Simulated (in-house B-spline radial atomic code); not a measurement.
Successive ionisation energies of radon; each step leads to the configuration of the next row (after the last: [Ar] 3d1). NIST's values go from ground level to ground level; the uncertainty of those that are theory runs from under 0.1 % in few-electron ions to several per cent in heavy many-electron ones. Computed with an all-electron radial atomic-structure program (B-spline basis): non-relativistic Hartree-Fock, average of the configuration, point nuclei.

This level leaves out relativity, spin-orbit splitting included, which matters for heavy ions.

```
  ion      configuration  ionisation energy (eV)  tabulated value (eV)  computed minus tabulated (eV)  highest orbital  largest mean radius (bohr)
Rn50+  [Ar] 3d10 4s2 4p6                  2896.7                  2944                            -47               4p                     0.35398
Rn51+  [Ar] 3d10 4s2 4p5                  2962.4                  3010                            -48               4p                      0.3527
Rn52+  [Ar] 3d10 4s2 4p4                  3028.6                  3082                            -53               4p                     0.35144
Rn53+  [Ar] 3d10 4s2 4p3                  3095.3                  3149                            -54               4p                     0.35019
Rn54+  [Ar] 3d10 4s2 4p2                  3162.3                  3433                           -271               4p                     0.34895
Rn55+  [Ar] 3d10 4s2 4p1                  3229.8                  3510                           -280               4p                     0.34772
Rn56+      [Ar] 3d10 4s2                  3391.4                  3699                           -308               4s                      0.3465
Rn57+      [Ar] 3d10 4s1                  3461.6                  3777                           -315               4s                     0.34501
Rn58+          [Ar] 3d10                  6199.0                  6169                             30               3d                     0.17974
Rn59+           [Ar] 3d9                  6354.0                  6318                             36               3d                     0.17898
Rn60+           [Ar] 3d8                  6510.6                  6476                             35               3d                     0.17821
Rn61+           [Ar] 3d7                  6668.6                  6646                             23               3d                     0.17745
Rn62+           [Ar] 3d6                  6828.1                  6807                             21               3d                      0.1767
Rn63+           [Ar] 3d5                  6989.1                  6964                             25               3d                     0.17595
Rn64+           [Ar] 3d4                  7151.6                  7283                           -131               3d                     0.17521
Rn65+           [Ar] 3d3                  7315.5                  7450                           -135               3d                     0.17447
Rn66+           [Ar] 3d2                  7480.9                  7630                           -149               3d                     0.17374
```

(1) Where is the largest jump?

Results:

(1) From Rn57+ to Rn58+, by a factor of 1.79 (3461.6 to 6199 eV); the highest orbital goes from 4s to 3d.

Time and hardware: 18 timed runs behind this needed 0.03 to 0.11 s of wall time each (median 0.06 s), on one thread (processor not recorded).
